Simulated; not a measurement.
The numbers below are computed, except where a source is named.
Species: Lr46+. Configuration: [Kr] 4d10 4f11. Code: a radial shooting solver on a logarithmic mesh with Libxc functionals. Model: Dirac Kohn-Sham, Slater X-alpha with alpha = 0.667, spin-unpolarised, spherical densities, point nucleus; open shells fill j = l - 1/2 first.

Normalised radial functions P(r) = r R(r) (large component), r in bohr:

r	4s1/2	4p1/2	4f5/2
0.0007903	0.3857	0.0911	0.0000
0.001133	0.4655	0.1207	0.0000
0.001624	0.5491	0.1618	0.0000
0.002327	0.6253	0.2198	0.0000
0.003336	0.6735	0.3016	0.0000
0.004781	0.6605	0.4156	0.0001
0.006853	0.5401	0.5676	0.0003
0.009822	0.2651	0.7517	0.0009
0.01408	-0.1758	0.9290	0.0032
0.02018	-0.6870	0.9978	0.0107
0.02916	-0.9912	0.7724	0.0349
0.04179	-0.6635	0.0985	0.1039
0.0599	0.3971	-0.8809	0.2795
0.08585	1.3771	-1.4044	0.6525
0.1231	0.8297	-0.5139	1.2580
0.1764	-1.2134	1.4098	1.8820
0.2528	-2.3404	2.3047	2.0200
0.3624	-1.4283	1.3925	1.4063
0.5194	-0.3273	0.3346	0.5405
0.7444	-0.0220	0.0248	0.0873

4s1/2: eigenvalue -3861.8 eV, 3 radial nodes at r = 0.0124, 0.0533, 0.144 bohr, <r> = 0.260 bohr, 90 % of the charge inside 0.371 bohr. 4p1/2: eigenvalue -3658.2 eV, 2 radial nodes at r = 0.0434, 0.136 bohr, <r> = 0.256 bohr, 90 % of the charge inside 0.370 bohr. 4f5/2: eigenvalue -2390.2 eV, 0 radial nodes, <r> = 0.267 bohr, 90 % of the charge inside 0.403 bohr.

The calculation behind this took 0.16 s (wall time) on one thread (processor not recorded).
